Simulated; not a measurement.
Po11+, 73 electrons, occupied as [Xe] 4f14 5d5 (the NIST ground configuration).

All-electron calculation, Dirac Kohn-Sham, relativistic LDA (MacDonald-Vosko exchange, VWN5 correlation), spin-unpolarised, spherical densities, finite nucleus; open shells fill j = l - 1/2 first; Fermi nuclear charge, rms radius 5.5628 fm. Program: a radial shooting solver on a logarithmic mesh with Libxc functionals.

Energy parts (eV):
| part | energy |
|---|---|
| total | -602596.41 |
| kinetic | 704192.84 |
| electron-nucleus | -1514965.21 |
| Hartree | 217408.55 |
| exchange-correlation | -9232.60 |

Orbitals (lengths in bohr, moments of r in powers of bohr):
orbital,occ.,eigenvalue (eV),<r^4>,<r>
1s1/2,2,-92534.53,3.195e-07,0.01562
2s1/2,2,-16861.13,0.00004521,0.06496
2p1/2,2,-16233.83,0.00002645,0.05314
2p3/2,4,-13812.84,0.00004370,0.06225
3s1/2,2,-4235.657,0.001622,0.1688
3p1/2,2,-3948.291,0.001395,0.1592
3p3/2,4,-3403.532,0.002016,0.1758
3d3/2,4,-2929.090,0.001307,0.1523
3d5/2,6,-2813.276,0.001458,0.1573
4s1/2,2,-1125.972,0.03481,0.3709
4p1/2,2,-999.6969,0.03628,0.3710
4p3/2,4,-863.9101,0.05142,0.4057
4d3/2,4,-657.2249,0.05749,0.4076
4d5/2,6,-631.6825,0.06363,0.4185
4f5/2,6,-361.3283,0.08411,0.4228
4f7/2,8,-355.2798,0.08855,0.4286
5s1/2,2,-348.3903,0.6915,0.7934
5p1/2,2,-302.2359,0.8547,0.8320
5p3/2,4,-272.5018,1.180,0.9038
5d3/2,4,-203.2875,1.982,1.018
5d5/2,1,-198.6585,2.157,1.041

The highest occupied level is 5d5/2 at -198.66 eV. For comparison, the ionisation energy in NIST's Atomic Spectra Database is 209 eV (theoretical). In exact Kohn-Sham theory the highest level is minus the ionisation energy; the functional's error, spin-orbit coupling or QED terms that a run lacks, the filling of open shells and the uncertainty of a tabulated value can all part the two. Summed over all electrons, <r^2> = 19.45 bohr^2, which gives a Langevin (diamagnetic) susceptibility term of -15.4 x 10^-6 cm^3/mol.

Beside tabulated values, note that spin-unpolarised runs miss the spin-polarisation part of the exchange energy of open shells.

The calculation behind this needed 0.16 s of wall time on one thread (processor not recorded).
